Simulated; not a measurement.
Reactions of CH2OSTe (`OC(=S)[TeH]`).

Computed with an electronic-structure code on PBE0-D4/def2-TZVP structures; ΔE is electronic, products minus reactants. CCSD(T)/CBS is the MP2 limit (def2-TZVPP, def2-QZVPP) plus CCSD(T) − MP2 in def2-TZVPP, frozen cores. This one scheme is used for every species. Functionals use def2-TZVPP. B3LYP here is the variant with VWN-RPA as its local correlation; programs differ in this. Elements past krypton have def2 core potentials. For Se, Te outer-core shells are correlated without core-valence functions, which leaves a few kJ/mol of doubt a bond. Scalar relativity is left out up to krypton. Each species was taken in one conformer, which may not be the lowest.

```
                                             reaction  CCSD(T)/CBS(def2) (kJ/mol)
                   `OC(=S)[TeH]` + H₂ → H₂Te + `OC=S`                         -45
`OC(=S)[TeH]` + `CC[SeH]` → `CC([SeH])[TeH]` + `OC=S`                           ?
        `OC(=S)[TeH]` + `C#CF` → `FC#C[TeH]` + `OC=S`                          -1
              `OC(=S)[TeH]` + PH₃ → `P[TeH]` + `OC=S`                         -59
      `OC(=S)[TeH]` + `CCSC` → `CC[TeH]` + `CSC(O)=S`                           ?
           `OC(=S)[TeH]` + CH₃NH₂ → `NCC(O)=S` + H₂Te                         -38
```

**Question.** Fill in the missing values. (Estimate.)

**Answer.** The calculation gave: `OC(=S)[TeH]` + `CC[SeH]` → `CC([SeH])[TeH]` + `OC=S`: +4.7 kJ/mol; `OC(=S)[TeH]` + `CCSC` → `CC[TeH]` + `CSC(O)=S`: -34.0 kJ/mol.

Largest T1 diagnostic: 0.018, for `OC=S`.

Wall-clock times of runs on species here (2 to 12 atoms): PBE0-D4/def2-TZVPP single point (15 runs), 0.05 to 8.5 s each; PBE0-D4/def2-TZVP relaxation (15 runs), 0.15 to 81 s each; MP2/def2-QZVPP single point (10 runs), 4.9 to 32 s each; CCSD(T)/def2-TZVPP single point (15 runs), 0.1 s to 5.9 min each. They ran on 2 to 4 threads of various AMD EPYC, Arm Neoverse and Intel Xeon processors (where recorded). Some hosts were shared, so the times are rough. The program was a development build.
